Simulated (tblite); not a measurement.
C₆H₄NOS (doublet state).
Numbering: `[CH:1]#[C:2][C@@H:3]1[CH:4][C@@H:5]([C:6]#[N:7])[S@:8]1=[O:9]` (hydrogens: H10 on C1; H11 on C3; H12 on C4; H13 on C5)
Bond orders are those of one Lewis drawing.

Computed with GFN2-xTB (tblite), gas phase: L-BFGS steps from a force-field or distance-geometry start until the largest atomic force falls under 0.01 eV/Å.

Step 10: E = -677.4550 eV
```
atom  x, y, z in Å  |  force x, y, z in eV/Å
C1      3.0896   -0.2072    0.0947    0.156  -0.033  -0.004
C2      1.9816   -0.2874   -0.3545   -0.011  -0.087   0.093
C3      0.5859   -0.2686   -0.6615    0.077   0.121  -0.039
C4     -0.0627    0.9569   -0.1437   -0.097   0.000  -0.020
C5     -1.2451    0.4513    0.5975   -0.060   0.219  -0.003
C6     -2.5502    0.5115    0.0092    0.231  -0.162  -0.058
N7     -3.5990    0.5142   -0.4454   -0.004   0.066  -0.028
S8     -0.5170   -1.3231    0.5181   -0.026   0.017   0.062
O9     -1.3882   -2.2020   -0.2286    0.063  -0.026  -0.066
H10     4.0878   -0.1697    0.4116    0.066  -0.014  -0.024
H11     0.3970   -0.5930   -1.6883   -0.218   0.054   0.079
H12     0.5305    1.7674    0.2596   -0.105  -0.096  -0.113
H13    -1.3146    0.8502    1.6135   -0.071  -0.059   0.122
```

Step 11: E = -677.4639 eV
```
atom  x, y, z in Å  |  force x, y, z in eV/Å
C1      3.0934   -0.2082    0.0937    0.133  -0.043  -0.022
C2      1.9876   -0.2939   -0.3621   -0.046  -0.050   0.142
C3      0.5871   -0.2689   -0.6568    0.079   0.115  -0.058
C4     -0.0606    0.9557   -0.1365   -0.086  -0.003  -0.020
C5     -1.2433    0.4573    0.6034   -0.082   0.069  -0.055
C6     -2.5414    0.5034   -0.0001    0.283  -0.063   0.069
N7     -3.5942    0.5189   -0.4421   -0.122   0.028  -0.126
S8     -0.5188   -1.3256    0.5173    0.057   0.047   0.153
O9     -1.3822   -2.2055   -0.2355    0.015  -0.018  -0.089
H10     4.0926   -0.1719    0.4119    0.019  -0.018  -0.049
H11     0.3833   -0.5916   -1.6817   -0.179   0.055   0.071
H12     0.5246    1.7766    0.2502   -0.046  -0.054  -0.076
H13    -1.3324    0.8542    1.6203   -0.024  -0.065   0.059
```

Step 12: E = -677.4688 eV
```
atom  x, y, z in Å  |  force x, y, z in eV/Å
C1      3.0975   -0.2098    0.0923    0.079  -0.048  -0.041
C2      1.9906   -0.2984   -0.3619   -0.053  -0.006   0.135
C3      0.5890   -0.2665   -0.6552    0.037   0.060  -0.015
C4     -0.0619    0.9555   -0.1347   -0.048   0.009  -0.019
C5     -1.2435    0.4633    0.6062   -0.046  -0.072  -0.039
C6     -2.5348    0.4967   -0.0061    0.135   0.023   0.085
N7     -3.5907    0.5223   -0.4413   -0.084  -0.005  -0.141
S8     -0.5199   -1.3259    0.5188    0.074   0.033   0.133
O9     -1.3779   -2.2073   -0.2401    0.027   0.023  -0.056
H10     4.0967   -0.1733    0.4114    0.007  -0.024  -0.055
H11     0.3719   -0.5895   -1.6769   -0.129   0.043   0.054
H12     0.5200    1.7789    0.2438    0.006   0.017  -0.037
H13    -1.3415    0.8544    1.6259   -0.003  -0.054  -0.003
```

Q: Estimate the geometry and energy of step 13. (The exact step hangs on the optimiser's Hessian estimate; all steps are aligned on step 12, rigid shifts and turns removed.)

A: E = -677.4712 eV, largest force 0.125 eV/Å
```
atom  x, y, z in Å  |  force x, y, z in eV/Å
C1      3.1004   -0.2115    0.0908    0.033  -0.047  -0.051
C2      1.9911   -0.3002   -0.3581   -0.042   0.020   0.100
C3      0.5903   -0.2638   -0.6550   -0.007   0.009   0.036
C4     -0.0640    0.9558   -0.1355   -0.015   0.027  -0.010
C5     -1.2443    0.4653    0.6067   -0.005  -0.125  -0.003
C6     -2.5319    0.4939   -0.0082   -0.016   0.058   0.049
N7     -3.5887    0.5237   -0.4428   -0.010  -0.019  -0.120
S8     -0.5197   -1.3254    0.5213    0.057   0.012   0.071
O9     -1.3751   -2.2070   -0.2422    0.053   0.055  -0.015
H10     4.0992   -0.1742    0.4102    0.018  -0.030  -0.049
H11     0.3645   -0.5876   -1.6741   -0.090   0.029   0.044
H12     0.5181    1.7788    0.2406    0.020   0.056  -0.017
H13    -1.3442    0.8527    1.6285    0.003  -0.045  -0.035
```

The energy changes by -0.0024 eV. The first-order estimate −F·Δx gives -0.0033 eV and the mean of the old and new forces, exact on a quadratic surface, -0.0024 eV. The step makes an angle of 55° with the force vector and moves no atom by more than 0.008 Å.

What follows is the cost of the whole relaxation. The run took 0.46 s wall on one thread, Arm Neoverse V2 (aarch64) (shared host).
